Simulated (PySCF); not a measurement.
Protons, H atoms and electrons added to or taken from C1CCO1. Gas-phase values, no solvent. Strings in code marks are SMILES.

These are PySCF with PBE-D3(BJ)/def2-TZVP // B3LYP-D3(BJ)/def2-TZVP values and carry that method's errors. 

| species | dipole moment (D) |
|---|---|
| neutral parent (`C1COC1`) | 1.83 |
| proton added at O3 (`C1C[OH+]C1`) | – |
| H atom removed from C1 (`C1OC[CH]1`) | ? |
| H atom removed from C2 (`[CH]1CCO1`) | 1.84 |

What belongs in the gaps?


- H atom removed from C1 (`C1OC[CH]1`), dipole moment (D): 1.59
